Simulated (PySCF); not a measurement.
A series of related molecules.

All values: CAM-B3LYP/def2-SVPD (PySCF) at GFN2-xTB geometries, gas phase, one conformer each. Core orbitals are frozen in the response; Δα² is half the sum of the squared differences of the principal polarisabilities.

Question: Rank by HOMO–LUMO gap, highest first.
A. `C1=CC=CC1=C/C=N/[H]`
B. `ClCC=C1C=CC=C1`
C. `C1=CC(=CCC)C=C1`
D. `CSC=C1C=CC=C1`

Answer: C (6.85 eV), B (6.68 eV), D (6.54 eV), A (6.30 eV).

Question: Rank by polarisability anisotropy Δα, lowest first.
A. `[Cl:1][CH:2]([Cl:3])[CH:4]=[C:5]1[CH:6]=[CH:7][CH:8]=[CH:9]1` with Cl1–C2–C4–C5 -120°
B. `[CH3:1][S:2][CH:3]=[C:4]1[CH:5]=[CH:6][CH:7]=[CH:8]1` with C1–S2–C3–C4 180°
C. `[SiH3:1][O:2][CH:3]=[C:4]1[CH:5]=[CH:6][CH:7]=[CH:8]1` with Si1–O2–C3–C4 1°
D. `[H]/[N:1]=[CH:2]/[CH:3]=[C:4]1[CH:5]=[CH:6][CH:7]=[CH:8]1` with N1–C2–C3–C4 180°

Answer: C (10.35 Å³), A (11.49 Å³), D (14.83 Å³), B (15.94 Å³).

All values together:

```json
{"SMILES": "CCC=C1C=CC=C1", "formula": "C8H10", "μ (D)": "1.48", "HOMO (eV)": "-7.49", "LUMO (eV)": "-0.63", "α (Å³)": "14.50", "Δα (Å³)": "10.54", "electrons": "58", "α per electron (Å³)": "0.250"}
{"SMILES": "[H]/N=C/C=C1C=CC=C1", "formula": "C7H7N", "μ (D)": "1.66", "HOMO (eV)": "-7.89", "LUMO (eV)": "-1.58", "α (Å³)": "14.60", "Δα (Å³)": "14.83", "electrons": "56", "α per electron (Å³)": "0.261"}
{"SMILES": "ClC(Cl)C=C1C=CC=C1", "formula": "C7H6Cl2", "μ (D)": "1.84", "HOMO (eV)": "-8.07", "LUMO (eV)": "-1.45", "α (Å³)": "17.12", "Δα (Å³)": "11.49", "electrons": "82", "α per electron (Å³)": "0.209"}
{"SMILES": "CSC=C1C=CC=C1", "formula": "C7H8S", "μ (D)": "2.85", "HOMO (eV)": "-7.35", "LUMO (eV)": "-0.80", "α (Å³)": "16.85", "Δα (Å³)": "15.94", "electrons": "66", "α per electron (Å³)": "0.255"}
{"SMILES": "ClCC=C1C=CC=C1", "formula": "C7H7Cl", "μ (D)": "1.66", "HOMO (eV)": "-7.85", "LUMO (eV)": "-1.17", "α (Å³)": "14.90", "Δα (Å³)": "11.29", "electrons": "66", "α per electron (Å³)": "0.226"}
{"SMILES": "[SiH3]OC=C1C=CC=C1", "formula": "C6H8OSi", "μ (D)": "1.33", "HOMO (eV)": "-7.49", "LUMO (eV)": "-0.52", "α (Å³)": "15.07", "Δα (Å³)": "10.35", "electrons": "66", "α per electron (Å³)": "0.228"}
```

Conformers: `[CH3:1][CH2:2][CH:3]=[C:4]1[CH:5]=[CH:6][CH:7]=[CH:8]1` with C1–C2–C3–C4 121°; `[H]/[N:1]=[CH:2]/[CH:3]=[C:4]1[CH:5]=[CH:6][CH:7]=[CH:8]1` with N1–C2–C3–C4 180°; `[Cl:1][CH:2]([Cl:3])[CH:4]=[C:5]1[CH:6]=[CH:7][CH:8]=[CH:9]1` with Cl1–C2–C4–C5 -120°; `[CH3:1][S:2][CH:3]=[C:4]1[CH:5]=[CH:6][CH:7]=[CH:8]1` with C1–S2–C3–C4 180°; `[Cl:1][CH2:2][CH:3]=[C:4]1[CH:5]=[CH:6][CH:7]=[CH:8]1` with Cl1–C2–C3–C4 117°; `[SiH3:1][O:2][CH:3]=[C:4]1[CH:5]=[CH:6][CH:7]=[CH:8]1` with Si1–O2–C3–C4 1°.

Question: How closely does the mean polarisability follow the number of electrons in this set?

Answer: The correlation coefficient is 0.80; α per electron runs from 0.209 to 0.261 Å³.

Time and hardware: 6 timed runs behind this (TDDFT CAM-B3LYP/def2-SVPD; inputs of 15 to 18 atoms) took 52 s to 1.8 min of wall time each (median 67 s), on one thread of various Arm Neoverse processors. The hosts were shared with other jobs, which can slow a run.
